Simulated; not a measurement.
All-electron atom: neutral barium in [Xe] 6s2. Method: non-relativistic Kohn-Sham, PBE, spin-polarised, spherical densities, point nucleus; relativity is left out, which matters for an element this heavy; computed with a radial shooting solver on a logarithmic mesh with Libxc functionals.

X-ray form factor f0, the Fourier transform of the density (f0(0) = 56):

| sin(theta)/lambda (1/angstrom) | f0 (electrons) |
|---|---|
| 0.05 | 54.360 |
| 0.1 | 51.082 |
| 0.15 | 47.731 |
| 0.2 | 44.451 |
| 0.25 | 41.304 |
| 0.3 | 38.436 |
| 0.4 | 33.652 |
| 0.5 | 29.767 |
| 0.6 | 26.437 |
| 0.8 | 21.276 |
| 1 | 17.952 |
| 1.25 | 15.197 |
| 1.5 | 12.888 |
| 2 | 8.906 |

The run behind this needed 0.38 s of wall time on one thread (processor not recorded).
